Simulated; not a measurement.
The berkelium ion Bk93+, configuration [He] 2s2.

Method: scalar-relativistic Kohn-Sham, LDA (Slater exchange, VWN5 correlation), spin-polarised, spherical densities, finite nucleus; Fermi nuclear charge, rms radius 5.82 fm (estimated from 0.836 A^(1/3) + 0.57 fm); computed with a radial shooting solver on a logarithmic mesh with Libxc functionals.

Energy parts (eV):
part                      energy
total                 -371680.15
kinetic                512409.68
electron-nucleus      -889550.24
Hartree                  7915.82
exchange-correlation    -2455.41

Orbitals (lengths in bohr, moments of r in powers of bohr; r(max) is where P^2 peaks; r(90%) holds 90 % of the orbital's charge):
orbital  occ.  eigenvalue (eV)       <r^4>    r(max)  r(90%)      <r^2>
1s          2        -145414.1   1.447e-07  0.007355  0.0234  0.0002233
2s          2        -36875.02  0.00001683   0.04353  0.0798   0.003114

The highest occupied level is 2s at -36875 eV. Summed over all electrons, <r^2> = 0.006675 bohr^2, which gives a Langevin (diamagnetic) susceptibility term of -0.00529 x 10^-6 cm^3/mol. For comparison, the ionisation energy in NIST's Atomic Spectra Database is 37000 eV (theoretical). In exact Kohn-Sham theory the highest level is minus the ionisation energy, but local and semilocal functionals leave it too shallow, through self-interaction and a potential that decays too fast; potentials with the right tail come closer. The electron density at the nucleus is 1.019e+07 e/bohr^3 (large components only).

Beside tabulated values, note that scalar-relativistic runs lack spin-orbit coupling.

Run time: the run behind this took 0.04 s of wall time on one thread (processor not recorded).
